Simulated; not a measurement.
Reactions of C₂H₇ClSi₂ (`[SiH3]C=C([SiH3])Cl`).

Isolated molecules relaxed with PBE0-D4/def2-TZVP; ΔE leaves out vibrations. CCSD(T)/CBS adds triple-zeta CCSD(T) − MP2 to the extrapolated MP2 energy (def2 sets, frozen cores). This one scheme is used for every species, atoms too. Double bonds are as drawn, so ΔE can hold a change between cis and trans. Open shells (•) are unrestricted, without spin–orbit coupling. Spin–orbit coupling would lower the free atoms: a little for C, Cl, Si. One conformer a species, not always the lowest. Close contacts that the SMILES don't draw, and that count in the energies: H···Si 1.62 Å in `C[Si@H]1[SiH2][C@H]1Cl`.

Problem. Order these by ΔE at CCSD(T)/CBS, lowest first. (An estimate is asked.)
A. `[SiH3]/C=C(\[SiH3])Cl` → `C[Si@H]1[SiH2][C@H]1Cl`
B. `[SiH3]/C=C(\[SiH3])Cl` → `[SiH3]/C=C/Cl` + `[SiH2]`
C. `[SiH3]/C=C(\[SiH3])Cl` + `O[Si]O[SiH3]` → `[SiH3]O[Si]O[SiH3]` + `[SiH3]/C=C/Cl`
D. `[SiH3]/C=C(\[SiH3])Cl` → `C=C[SiH2][SiH2]Cl`
E. `[SiH3]/C=C(\[SiH3])Cl` → `ClC1C[SiH2][SiH2]1`
F. `[SiH3]/C=C(\[SiH3])Cl` + `NC(O)=S` → `NC([SiH3])=S` + `O/C(Cl)=C/[SiH3]`
G. `[SiH3]/C=C(\[SiH3])Cl` → 2 C• + Cl• + 7 H• + 2 Si•
H. `[SiH3]/C=C(\[SiH3])Cl` → `Cl[SiH2][SiH]1CC1`

Solution. D (-149.2 kJ/mol), H (-124.2 kJ/mol), C (-100.3 kJ/mol), E (-29.5 kJ/mol), A (+29.6 kJ/mol), F (+44.7 kJ/mol), B (+230.2 kJ/mol), G (+4033.9 kJ/mol).

Largest T1 diagnostic: 0.018, for `NC([SiH3])=S`.

Wall times of runs on species here (3 to 12 atoms): PBE0-D4/def2-TZVP relaxation (12 runs), 1.3 to 56 s each; PBE0-D4/def2-TZVP vibrational analysis (8 runs), 0.9 s to 3.6 min each. They ran on 2 to 4 threads of various AMD EPYC, Arm Neoverse and Intel Xeon processors (where recorded). Some hosts were shared with other jobs. The program was a development build.
